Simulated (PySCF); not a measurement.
CH3Cl3Si, charge +2, singlet, at a GFN2-xTB geometry of the parent state (a state made from the parent by changing its charge); PBE0/6-31G in PySCF.

The PySCF input:
```python
from pyscf import gto, scf, dft

mol = gto.Mole()
mol.atom = '''
    C    -2.085393   -0.430024    0.057358
    Si   -0.225654   -0.046532    0.006206
    Cl    0.680406   -1.195024   -1.390628
    Cl    0.067757    1.900728   -0.455550
    Cl    0.609762   -0.425689    1.808829
    H    -2.266306   -1.469266    0.317442
    H    -2.594686    0.186602    0.792742
    H    -2.552211   -0.245996   -0.906287
'''
mol.basis = '6-31g'
mol.charge = 2
mol.spin = 0
mol.verbose = 4
mol.build()

mf = dft.RKS(mol)
mf.xc = 'pbe0'
mf.kernel()
mf.analyze()
```

What the program printed (banner, timings and long lists left out):

```
PySCF version 2.14.0

[INPUT] verbose = 4
[INPUT] num. atoms = 8
[INPUT] num. electrons = 72
[INPUT] charge = 2
[INPUT] spin (= nelec alpha-beta = 2S) = 0
[INPUT] symmetry False subgroup None
[INPUT] Mole.unit = angstrom
[INPUT] Symbol           X                Y                Z      unit          X                Y                Z       unit  Magmom
[INPUT]  1 C     -2.085393000000  -0.430024000000   0.057358000000 AA   -3.940821632085  -0.812627586990   0.108390911053 Bohr   0.0
[INPUT]  2 Si    -0.225654000000  -0.046532000000   0.006206000000 AA   -0.426424258913  -0.087932736028   0.011727640329 Bohr   0.0
[INPUT]  3 Cl     0.680406000000  -1.195024000000  -1.390628000000 AA    1.285780993511  -2.258268072282  -2.627906061152 Bohr   0.0
[INPUT]  4 Cl     0.067757000000   1.900728000000  -0.455550000000 AA    0.128042173022   3.591855357292  -0.860864736046 Bohr   0.0
[INPUT]  5 Cl     0.609762000000  -0.425689000000   1.808829000000 AA    1.152283181167  -0.804435624240   3.418191416171 Bohr   0.0
[INPUT]  6 H     -2.266306000000  -1.469266000000   0.317442000000 AA   -4.282697654459  -2.776510344135   0.599878440434 Bohr   0.0
[INPUT]  7 H     -2.594686000000   0.186602000000   0.792742000000 AA   -4.903245919243   0.352626674296   1.498065267440 Bohr   0.0
[INPUT]  8 H     -2.552211000000  -0.245996000000  -0.906287000000 AA   -4.822979802102  -0.464865067739  -1.712634220254 Bohr   0.0

nuclear repulsion = 440.805342727774
number of shells = 39
number of NR pGTOs = 218
number of NR cGTOs = 67
basis = 6-31g
ecp = {}

******** <class 'pyscf.dft.rks.RKS'> ********
method = RKS
initial guess = minao
damping factor = 0
level_shift factor = 0
DIIS = <class 'pyscf.scf.diis.CDIIS'>
diis_start_cycle = 1
diis_space = 8
diis_damp = 0
SCF conv_tol = 1e-09
SCF conv_tol_grad = None
SCF max_cycles = 50
direct_scf = True
direct_scf_tol = 1e-13
XC library pyscf.dft.libxc version 7.1.2
    S. Lehtola, C. Steigemann, M. J. T. Oliveira, and M. A. L. Marques,  SoftwareX 7, 1–5 (2018)
XC functionals = pbe0
    C. Adamo and V. Barone,  J. Chem. Phys. 110, 6158 (1999)
    M. Ernzerhof and G. E. Scuseria,  J. Chem. Phys. 110, 5029 (1999)
radial grids:
    Treutler-Ahlrichs [JCP 102, 346 (1995); DOI:10.1063/1.469408] (M4) radial grids

becke partition: Becke, JCP 88, 2547 (1988); DOI:10.1063/1.454033
pruning grids: <function nwchem_prune>
grids dens level: 3
symmetrized grids: False
atomic radii adjust function: <function treutler_atomic_radii_adjust>
small_rho_cutoff = 0
Set gradient conv threshold to 3.16228e-05
Initial guess from minao.
tot grids = 119368
init E= -1709.93824263124
  HOMO = -0.369820668117667  LUMO = -0.355160834657693  gap/eV = 0.39891
cycle= 1 E= -1708.04989122645  delta_E= 1.89  |g|= 0.677  |ddm|= 2.82
  HOMO = -0.776740979045158  LUMO = -0.762087396827411  gap/eV = 0.39874
cycle= 2 E= -1707.63995458105  delta_E= 0.41  |g|= 1.34  |ddm|= 3.77
  HOMO = -0.783292732477171  LUMO = -0.767613102227497  gap/eV = 0.42666
cycle= 3 E= -1708.24807467974  delta_E= -0.608  |g|= 0.198  |ddm|= 3.04
  HOMO = -0.752362507055169  LUMO = -0.735936057426905  gap/eV = 0.44699
cycle= 4 E= -1708.25668513084  delta_E= -0.00861  |g|= 0.155  |ddm|= 0.525
  HOMO = -0.761768753903138  LUMO = -0.727285975800478  gap/eV = 0.93832
cycle= 5 E= -1708.26443107256  delta_E= -0.00775  |g|= 0.0308  |ddm|= 0.151
  HOMO = -0.765161054296814  LUMO = -0.728824656984314  gap/eV = 0.98876
cycle= 6 E= -1708.26475000573  delta_E= -0.000319  |g|= 0.012  |ddm|= 0.0375
  HOMO = -0.764983799856698  LUMO = -0.728239288311702  gap/eV = 0.99987
cycle= 7 E= -1708.26469663428  delta_E= 5.34e-05  |g|= 0.0154  |ddm|= 0.0362
  HOMO = -0.764972702603572  LUMO = -0.728141066962848  gap/eV = 1.00224
cycle= 8 E= -1708.26480043821  delta_E= -0.000104  |g|= 0.000419  |ddm|= 0.0284
  HOMO = -0.764979302306954  LUMO = -0.728137148635146  gap/eV = 1.00253
cycle= 9 E= -1708.26480057391  delta_E= -1.36e-07  |g|= 0.000362  |ddm|= 0.0024
  HOMO = -0.764979789010021  LUMO = -0.728137855665688  gap/eV = 1.00252
cycle= 10 E= -1708.26480065401  delta_E= -8.01e-08  |g|= 0.000118  |ddm|= 0.000905
  HOMO = -0.764982316847206  LUMO = -0.728137984512689  gap/eV = 1.00259
cycle= 11 E= -1708.26480079134  delta_E= -1.37e-07  |g|= 8.9e-05  |ddm|= 0.00212
  HOMO = -0.764980505200917  LUMO = -0.728139007357668  gap/eV = 1.00251
cycle= 12 E= -1708.26480037519  delta_E= 4.16e-07  |g|= 7.38e-05  |ddm|= 0.00771
  HOMO = -0.764982828788499  LUMO = -0.728135656147328  gap/eV = 1.00266
cycle= 13 E= -1708.26480013919  delta_E= 2.36e-07  |g|= 1.08e-05  |ddm|= 0.0111
  HOMO = -0.764983364027518  LUMO = -0.728138031684829  gap/eV = 1.00261
cycle= 14 E= -1708.26480013858  delta_E= 6.09e-10  |g|= 3.01e-06  |ddm|= 0.000588
  HOMO = -0.764982144908474  LUMO = -0.728137815317114  gap/eV = 1.00259
Extra cycle  E= -1708.26480013858  delta_E= -1.36e-12  |g|= 4.59e-06  |ddm|= 1.26e-05
converged SCF energy = -1708.26480013858
**** SCF Summaries ****
Total Energy =                       -1708.264800138584860
Nuclear Repulsion Energy =             440.805342727774303
One-electron Energy =                -3205.025710864950270
Two-electron Energy =                 1055.955567998591050
Two-electron Coulomb Energy =         1166.956135739146021
DFT Exchange-Correlation Energy =     -111.000567740554871
HOMO-LUMO gap [eV] =                     1.002585275158608
**** MO energy ****
MO #1   energy= -102.176459085124  occ= 2
MO #2   energy= -102.176442292852  occ= 2
MO #3   energy= -102.176441950451  occ= 2
MO #4   energy= -66.8261690602901  occ= 2
MO #5   energy= -10.7232972677104  occ= 2
MO #6   energy= -10.008732257393   occ= 2
MO #7   energy= -10.0087009548423  occ= 2
MO #8   energy= -10.0087005450628  occ= 2
MO #9   energy= -7.74336917954226  occ= 2
MO #10  energy= -7.74336851060378  occ= 2
MO #11  energy= -7.74336511593647  occ= 2
MO #12  energy= -7.73568717073833  occ= 2
MO #13  energy= -7.73567241611574  occ= 2
MO #14  energy= -7.7356722748052   occ= 2
MO #15  energy= -7.73033901684225  occ= 2
MO #16  energy= -7.7303353795144   occ= 2
MO #17  energy= -7.73033399666477  occ= 2
MO #18  energy= -5.92083139261127  occ= 2
MO #19  energy= -4.25351385996939  occ= 2
MO #20  energy= -4.25351327464018  occ= 2
MO #21  energy= -4.25212949470885  occ= 2
MO #22  energy= -1.37143634736367  occ= 2
MO #23  energy= -1.3172908493019   occ= 2
MO #24  energy= -1.31729051819411  occ= 2
MO #25  energy= -1.20076005307403  occ= 2
MO #26  energy= -0.990276584430081 occ= 2
MO #27  energy= -0.900533396602655 occ= 2
MO #28  energy= -0.900533231601396 occ= 2
MO #29  energy= -0.874022725607869 occ= 2
MO #30  energy= -0.855790278289518 occ= 2
MO #31  energy= -0.855789855246599 occ= 2
MO #32  energy= -0.791778920181601 occ= 2
MO #33  energy= -0.791778782477277 occ= 2
MO #34  energy= -0.77408578204957  occ= 2
MO #35  energy= -0.774085333017661 occ= 2
MO #36  energy= -0.764982144908474 occ= 2
MO #37  energy= -0.728137815317114 occ= 0
MO #38  energy= -0.433067372834164 occ= 0
MO #39  energy= -0.385155954777903 occ= 0
MO #40  energy= -0.385155251538838 occ= 0
MO #41  energy= -0.331016896747533 occ= 0
MO #42  energy= -0.262719020885902 occ= 0
MO #43  energy= -0.226876721386325 occ= 0
MO #44  energy= -0.226876251697115 occ= 0
 ** Mulliken pop on meta-lowdin orthogonal AOs  **
 ** Mulliken pop  **
 ** Mulliken atomic charges  **
charge of    0C =     -0.33930
charge of    1Si =      0.77268
charge of    2Cl =      0.26764
charge of    3Cl =      0.26764
charge of    4Cl =      0.26764
charge of    5H =      0.25457
charge of    6H =      0.25457
charge of    7H =      0.25456

WARN: System has nonzero charge 2; the dipole moment is origin-dependent.
Location of origin: [0. 0. 0.]

Dipole moment(X, Y, Z, Debye): -4.73564, -0.97651,  0.13025
```
